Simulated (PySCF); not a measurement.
Ligand exchange on a metal centre used in film growth or etching (W OH-CH3). Isolated molecules, 0 K electronic values unless said otherwise. One relaxed conformer stands for each flexible species; it need not be the lowest. In the def2 sets, heavy atoms carry core potentials. All members: neutral, multiplicity 1. Level: TPSSh-D3(BJ)/def2-TZVP // BP86-D3(BJ)/def2-SVP (PySCF), beside PBE-D3(BJ)/def2-TZVP // BP86-D3(BJ)/def2-SVP (PySCF) at the same geometries.  Orbital energies are measured against the vacuum level.

```csv
species,"LUMO, PBE (eV)","LUMO, TPSSh-D3(BJ) (eV)"
[W(OH)6],-3.47,-3.18
[W(OH)5(CH3)],-3.17,-2.85
[W(OH)4(CH3)2],-2.93,-2.57
[W(CH3)6],-2.91,withheld
[W(OH)(CH3)5],-2.85,-2.43
[W(OH)3(CH3)3],-2.65,-2.27
```

Fit y = a + b·x, y being the LUMO at the first level, to the 5 complete rows by least squares, with x = the PBE value in eV. Give a, b and the rms residual, and predict the withheld value.

Means of the 5 rows: x̄ = -3.014, ȳ = -2.66 eV. Σ(x − x̄)² = 0.39872 and Σ(x − x̄)(y − ȳ) = 0.454, so b = 1.139 and a = ȳ − b·x̄ = 0.773 eV. The rms residual is 0.023 eV. At x = -2.91 the line gives -2.54 eV. The run for [W(CH3)6] gave -2.48 eV, so the line is off by 0.06 eV, more than twice the rms residual.

Codes: PySCF.
